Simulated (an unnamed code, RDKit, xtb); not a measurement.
Species: tris(ethenyl)silane, C6H10Si, charge 0, multiplicity 1. SMILES: C=C[SiH](C=C)C=C

Atoms: C1, C2, Si3, C4, C5, C6, C7, H8, H9, H10, H11, H12, H13, H14, H15, H16, H17. Bonds: C1-C2, C1-H8, C1-H9, C2-Si3, C2-H10, Si3-C4, Si3-C6, Si3-H11, C4-C5, C4-H12, C5-H13, C5-H14, C6-C7, C6-H15, C7-H16, C7-H17.

Optimised bond lengths (Å) and angles (degrees) at several levels: UFF with RDKit; GFN2-xTB with xtb; B3LYP-D3(BJ)/def2-TZVP with the unnamed code.

| coordinate | UFF | GFN2-xTB | B3LYP-D3(BJ)/def2-TZVP |
|---|---|---|---|
| C1-C2 | 1.333 | 1.323 | [?] |
| C1-H8 | 1.085 | 1.080 | [?] |
| C2-Si3 | 1.849 | 1.888 | [?] |
| C2-H10 | 1.085 | 1.085 | [?] |
| Si3-C4 | 1.849 | 1.888 | [?] |
| Si3-C6 | 1.848 | 1.890 | [?] |
| Si3-H11 | 1.470 | 1.474 | [?] |
| C4-H12 | 1.085 | 1.084 | [?] |
| C2-C1-H8 | 119.9 | 122.8 | [?] |
| C2-C1-H9 | 121.1 | 121.6 | [?] |

Question: Fill in the missing entries.

Answer: 
- C1-C2, B3LYP-D3(BJ)/def2-TZVP: 1.332
- C1-H8, B3LYP-D3(BJ)/def2-TZVP: 1.085
- C2-Si3, B3LYP-D3(BJ)/def2-TZVP: 1.865
- C2-H10, B3LYP-D3(BJ)/def2-TZVP: 1.088
- Si3-C4, B3LYP-D3(BJ)/def2-TZVP: 1.866
- Si3-C6, B3LYP-D3(BJ)/def2-TZVP: 1.868
- Si3-H11, B3LYP-D3(BJ)/def2-TZVP: 1.487
- C4-H12, B3LYP-D3(BJ)/def2-TZVP: 1.089
- C2-C1-H8, B3LYP-D3(BJ)/def2-TZVP: 122.4
- C2-C1-H9, B3LYP-D3(BJ)/def2-TZVP: 121.6
